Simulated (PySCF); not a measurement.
Members of one series of related molecules.

All values: PBE0/pcSseg-1 (PySCF) at GFN2-xTB geometries, gas phase, one conformer each.

(1) Rank by LUMO energy, lowest first.
A. `O=C(NC)[C@H](C[SiH2]C)[SiH3]`
B. `CC(=O)[C@@H]1C[Si@H]([SiH2]1)C`
C. `C[SiH2][C@@H]1CC(=O)[C@@H]1[SiH3]`
D. `CS[SiH2]C[C@H]([SiH3])C(C)=O`

(2) Rank by HOMO energy, highest first.
A. `CNC(=O)[C@@H]([SiH3])C[SiH2]C`
B. `CC(=O)[C@@H]1C[Si@@H](C)[SiH2]1`
C. `C1(C[C@@H]([SiH2]C)[C@H]1[SiH3])=O`
D. `CS[SiH2]C[C@H]([SiH3])C(C)=O`

Answers

(1) D (-1.29 eV), C (-0.68 eV), B (-0.52 eV), A (0.35 eV).

(2) D (-5.88 eV), B (-6.99 eV), C (-7.17 eV), A (-7.47 eV).

All values together:

| SMILES | formula | μ (D) | HOMO (eV) | LUMO (eV) | lowest IAO charge (e) | highest IAO charge (e) | lowest Hirshfeld charge (e) | highest Hirshfeld charge (e) |
| --- | --- | --- | --- | --- | --- | --- | --- | --- |
| CC(=O)[C@@H]1C[Si@@H](C)[SiH2]1 | C5H12OSi2 | 2.20 | -6.99 | -0.52 | -0.718 (C) | +0.672 (Si) | -0.221 (O/C) | +0.294 (Si) |
| CNC(=O)[C@@H]([SiH3])C[SiH2]C | C5H15NOSi2 | 3.99 | -7.47 | 0.35 | -0.715 (C) | +0.751 (Si) | -0.250 (O) | +0.339 (Si) |
| CS[SiH2]C[C@H]([SiH3])C(C)=O | C5H14OSSi2 | 5.12 | -5.88 | -1.29 | -0.539 (C) | +0.723 (Si) | -0.167 (S) | +0.330 (Si) |
| C[SiH2][C@@H]1CC(=O)[C@@H]1[SiH3] | C5H12OSi2 | 2.99 | -7.17 | -0.68 | -0.712 (C) | +0.745 (Si) | -0.245 (O) | +0.338 (Si) |

Conformers: `[CH3:1][C:2](=[O:3])[C@@H:4]1[CH2:5][Si@@H:6]([CH3:7])[SiH2:8]1` with C1–C2–C4–C5 -150°, C2–C4–C5–Si6 -76°, C4–C5–Si6–C7 -134°, C5–Si6–Si8–C4 18°, C2–C4–Si8–Si6 90°; `[CH3:1][NH:2][C:3](=[O:4])[C@@H:5]([SiH3:6])[CH2:7][SiH2:8][CH3:9]` with C1–N2–C3–O4 -2°, N2–C3–C5–Si6 -177°, C3–C5–C7–Si8 -60°, C5–C7–Si8–C9 50°; `[CH3:1][S:2][SiH2:3][CH2:4][C@H:5]([SiH3:6])[C:7]([CH3:8])=[O:9]` with C1–S2–Si3–C4 177°, S2–Si3–C4–C5 152°, Si3–C4–C5–Si6 148°, C4–C5–C7–C8 -179°; `[CH3:1][SiH2:2][C@@H:3]1[CH2:4][C:5](=[O:6])[C@@H:7]1[SiH3:8]` with C1–Si2–C3–C4 -67°, Si2–C3–C4–C5 -136°, C3–C4–C5–O6 -169°, C4–C5–C7–Si8 111°, Si2–C3–C7–C5 132°.

Cost: 4 timed runs behind this (PBE0/pcSseg-1 NMR shielding; inputs of 20 to 24 atoms) needed 66 s to 2.1 min of wall time each, on one thread of Arm Neoverse N1. The hosts were shared with other jobs.
